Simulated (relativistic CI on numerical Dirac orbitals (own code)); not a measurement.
**Level scheme of Am83+**

These numbers are calculated, not measured: Dirac-Coulomb-Breit CI, orbitals from a KLI potential per configuration, model QED, unscaled Slater integrals (own radial code, finite nucleus).

CI space (outside the closed core [Ne]): 3s2, 3s.3p, 3p2, 3s.3d, 3d2, 3p.3d, 3p.4s, 3d.4s, 3s.4s, 3s.4p, 3s.4d, 3s.4f, 3s.5s, 3s.5p, 4s2, 3s.5d. Levels of other configurations are missing.

```csv
No.,Configuration,Term,J,E (eV),%,Next component (%),Landé g,jj configuration (%)
1,3s2,1S,0,0.0,99,,,closed (99)
2,3s.3p,3P°,0,213.7,100,,,3s 3p1/2 (100)
3,3s.3p,3P°,1,236.9,69,31 1P°,1.311,3s 3p1/2 (100)
4,3p2,3P,0,505.6,67,32 1S,,3p1/2^2 (99)
5,3s.3p,3P°,2,1470.3,100,,1.474,3s 3p3/2 (100)
6,3s.3p,1P°,1,1521.8,69,31 3P°,1.132,3s 3p3/2 (100)
7,3p2,1D,2,1731.9,46,23 3P,1.113,3p1/2 3p3/2 (69)
8,3p2,3P,1,1741.1,100,,1.474,3p1/2 3p3/2 (100)
9,3s.3d,3D,1,1763.2,100,,0.482,3s 3d3/2 (100)
10,3s.3d,3D,2,1791.0,51,19 3p2 1D,1.112,3s 3d3/2 (69)
11,3p.3d,3F°,2,1991.0,75,20 1D°,0.738,3p1/2 3d3/2 (100)
12,3s.3d,3D,3,2024.9,100,,1.309,3s 3d5/2 (100)
13,3p.3d,3D°,1,2043.0,51,32 1P°,0.808,3p1/2 3d3/2 (100)
14,3s.3d,1D,2,2048.1,65,33 3D,1.038,3s 3d5/2 (98)
15,3p.3d,3P°,2,2281.6,48,35 3D°,1.266,3p1/2 3d5/2 (100)
16,3p.3d,3F°,3,2287.0,47,30 1F°,1.088,3p1/2 3d5/2 (100)
17,3p2,3P,2,3006.5,66,34 1D,1.305,3p3/2^2 (100)
18,3p2,1S,0,3034.1,67,32 3P,,3p3/2^2 (100)
19,3p.3d,3D°,2,3268.4,53,22 1D°,1.032,3p3/2 3d3/2 (100)
20,3p.3d,3F°,3,3281.6,51,38 1F°,1.054,3p3/2 3d3/2 (99)
21,3p.3d,3P°,0,3282.5,100,,,3p3/2 3d3/2 (100)
22,3p.3d,3P°,1,3282.6,56,38 3D°,1.064,3p3/2 3d3/2 (100)
23,3p.3d,3F°,4,3514.5,100,,1.227,3p3/2 3d5/2 (100)
24,3p.3d,3P°,2,3530.2,44,44 1D°,1.202,3p3/2 3d5/2 (100)
25,3d2,3F,2,3546.3,70,26 1D,0.762,3d3/2^2 (100)
26,3p.3d,3D°,3,3554.2,67,32 1F°,1.202,3p3/2 3d5/2 (100)
27,3p.3d,1P°,1,3572.3,62,27 3P°,1.061,3p3/2 3d5/2 (100)
28,3d2,3P,0,3584.7,65,35 1S,,3d3/2^2 (100)
29,3d2,3F,3,3802.4,100,,1.060,3d3/2 3d5/2 (100)
30,3d2,3P,2,3818.5,50,26 1D,1.149,3d3/2 3d5/2 (100)
31,3d2,1G,4,3822.2,76,24 3F,1.036,3d3/2 3d5/2 (100)
32,3d2,3P,1,3827.1,100,,1.479,3d3/2 3d5/2 (100)
33,3d2,3F,4,4070.2,76,24 1G,1.168,3d5/2^2 (100)
34,3d2,1D,2,4085.3,48,46 3P,1.185,3d5/2^2 (100)
35,3d2,1S,0,4123.3,64,35 3P,,3d5/2^2 (100)
36,3s.4s,3S,1,6005.2,100,,1.975,3s 4s (100)
37,3s.4s,1S,0,6028.0,100,,,3s 4s (100)
38,3s.4p,3P°,0,6115.3,100,,,3s 4p1/2 (100)
39,3s.4p,3P°,1,6117.1,67,33 1P°,1.309,3s 4p1/2 (100)
40,3p.4s,3P°,0,6256.7,100,,,3p1/2 4s (100)
41,3p.4s,3P°,1,6258.0,67,33 1P°,1.309,3p1/2 4s (100)
42,3s.4p,3P°,2,6625.9,100,,1.482,3s 4p3/2 (100)
43,3s.4p,1P°,1,6632.3,67,33 3P°,1.157,3s 4p3/2 (100)
44,3s.4d,3D,1,6732.2,100,,0.491,3s 4d3/2 (100)
45,3s.4d,3D,2,6733.3,62,38 1D,1.084,3s 4d3/2 (100)
46,3s.4d,3D,3,6844.6,100,,1.318,3s 4d5/2 (100)
47,3s.4d,1D,2,6847.1,62,38 3D,1.055,3s 4d5/2 (100)
48,3s.4f,3F°,2,6903.1,100,,0.657,3s 4f5/2 (100)
49,3s.4f,3F°,3,6907.0,68,32 1F°,1.041,3s 4f5/2 (99)
50,3s.4f,3F°,4,6951.7,100,,1.236,3s 4f7/2 (100)
51,3s.4f,1F°,3,6960.1,68,32 3F°,1.017,3s 4f7/2 (99)
52,3p.4s,3P°,2,7521.3,100,,1.478,3p3/2 4s (100)
53,3p.4s,1P°,1,7527.7,67,33 3P°,1.139,3p3/2 4s (100)
54,3d.4s,3D,1,7781.6,100,,0.473,3d3/2 4s (100)
55,3d.4s,3D,2,7783.3,61,39 1D,1.079,3d3/2 4s (100)
56,3d.4s,3D,3,8046.4,100,,1.312,3d5/2 4s (100)
57,3d.4s,1D,2,8049.8,61,39 3D,1.042,3d5/2 4s (100)
58,3s.5s,3S,1,8654.4,100,,1.979,3s 5s (100)
59,3s.5s,1S,0,8662.6,100,,,3s 5s (100)
60,3s.5p,3P°,0,8708.3,100,,,3s 5p1/2 (100)
61,3s.5p,3P°,1,8708.9,67,33 1P°,1.313,3s 5p1/2 (100)
62,3s.5p,3P°,2,8963.5,100,,1.486,3s 5p3/2 (100)
63,3s.5p,1P°,1,8965.7,67,33 3P°,1.163,3s 5p3/2 (100)
64,3s.5d,3D,1,9015.2,100,,0.497,3s 5d3/2 (100)
65,3s.5d,3D,2,9015.7,62,38 1D,1.088,3s 5d3/2 (100)
66,3s.5d,3D,3,9072.9,100,,1.321,3s 5d5/2 (100)
67,3s.5d,1D,2,9074.2,62,38 3D,1.061,3s 5d5/2 (100)
68,4s2,1S,0,12071.9,100,,,closed (100)
```

Energies count from the lowest computed level; ° marks odd parity. Filled j subshells are mostly left out of the jj labels.

The mean weight of the leading LS term, summed over parents, in these 68 levels is 78 %, and that of the leading jj configuration (from the same eigenvectors) 99 %, so the LS labels are nominal.

At this charge energies of transitions that change n are usually good to better than 1 %, and those within a shell (Δn = 0) to a few per cent.

LS names give the leading component of a level, which can be under half, so a name can repeat, a term be missing and a line seem to break the LS rules.

Timing: the run behind this needed 1.1 s on one thread (processor not recorded).
